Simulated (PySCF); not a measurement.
Isomers C$_{7}$H$_{6}$F$_{4}$:

A. `F[C@@H]1C=C(C(F)(F)F)[C@@H]2C[C@H]12`
B. `F[C@@H]1C=C(C(F)(F)F)[C@H]2C[C@@H]12`
C. `F[C@@H]1C=CCC=C1C(F)(F)F`

Spectrum 1. $^{13}$C{$^{1}$H} NMR (computed): δ 156.0 (C, qd, J = 36.9, 11.6 Hz), 137.1 (CH, dq, J = 16.0, 3.9 Hz), 127.2 (C, q, J = 334.3 Hz), 96.0 (CH, d, J = 242.5 Hz), 27.3 (CH, d, J = 26.8 Hz), 24.9 (CH2, d, J = 3.7 Hz), 23.7 (CH, d, J = 5.5 Hz).

Spectrum 2. $^{13}$C{$^{1}$H} NMR (computed): δ 152.9 (C, qd, J = 37.3, 8.0 Hz), 138.1 (CH, dq, J = 17.7, 4.2 Hz), 126.8 (C, q, J = 334.1 Hz), 97.7 (CH, d, J = 239.6 Hz), 24.1 (CH), 21.0 (CH2, d, J = 3.6 Hz), 17.6 (CH, d, J = 23.2 Hz).

Spectrum 3. $^{13}$C{$^{1}$H} NMR (computed): δ 139.4 (CH, qd, J = 5.4, 3.5 Hz), 134.9 (CH, d, J = 7.1 Hz), 134.4 (C, qd, J = 32.2, 16.8 Hz), 133.4 (CH, d, J = 18.5 Hz), 128.1 (C, q, J = 337.1 Hz), 78.9 (CH, d, J = 224.2 Hz), 30.3 (CH2).

Method: J: B3LYP/pcJ-1 (spin–dipole term left out of most H,H and C,H couplings), PBE0-D3(BJ)/def2-SVP structure, σ from GIAO-PBE0/pcSseg-1, in PySCF (single conformer, rapidly exchanging positions averaged, no solvent, non-relativistic Hamiltonian).

References, each an isolated molecule treated in the same way: TMS for $^{13}$C. One-bond C–F couplings are unscaled and too large by tens of Hz. Shifts are as computed. Against solution values, carbons near 30 ppm lie about +2 ppm off and those near 130 ppm about +5 ppm (rms about the fit 1.9 ppm; single classes can miss by 10 ppm). Of 1328 compounds with measured shifts, 309 miss one by over three times the rms of a fit or turn the order of signals round; such compounds aren't used in these exercises. Signals without a measured value on file couldn't be tested in this way; 1H shifts scatter by 0.2 ppm about their fit, and single ones miss by 0.5 ppm.

Question: Which spectrum belongs to which compound?

Answer: 1–B, 2–A, 3–C.

- Spectrum 1 (B): 7 $^{13}$C signals; δC 156.0 is a fully substituted alkene carbon; δC 137.1 is an alkene CH.
- Spectrum 2 (A): 7 $^{13}$C signals; δC 152.9 is a fully substituted alkene carbon; δC 138.1 is an alkene CH.
- Spectrum 3 (C): 7 $^{13}$C signals; δC 139.4 is an alkene CH; δC 134.9 is an alkene CH.

Wall times with 17 atoms in the input: PBE0/pcSseg-1 NMR shielding (3 runs), 18 to 28 s each; B3LYP/pcJ-1 indirect spin-spin coupling (3 runs), 66 to 80 s each. They ran on 2 threads of various Intel Xeon processors. This isn't a like-for-like benchmark. The hosts were shared with other jobs, which can slow a run.
